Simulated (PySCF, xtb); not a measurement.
Al(H)3(MeCN) (C2H6AlN), SMILES CC#N.[AlH3] (of its parts, which are bonded in the computed structure), neutral, multiplicity 1.

GFN2-xTB (xtb 6.7.1) at its own geometry gives an orbital gap of 2.37 eV and a dipole moment of 8.10 D.

Coordinates come from a PBE0-D3(BJ)/def2-SVP optimisation.

Problem. What does PBE/def2-TZVP run with PySCF give? (An estimate is asked for; the answer gives what the named calculation found.)

Solution. gap 4.05 eV (levels -5.96 and -1.91 eV), dipole 8.07 D.
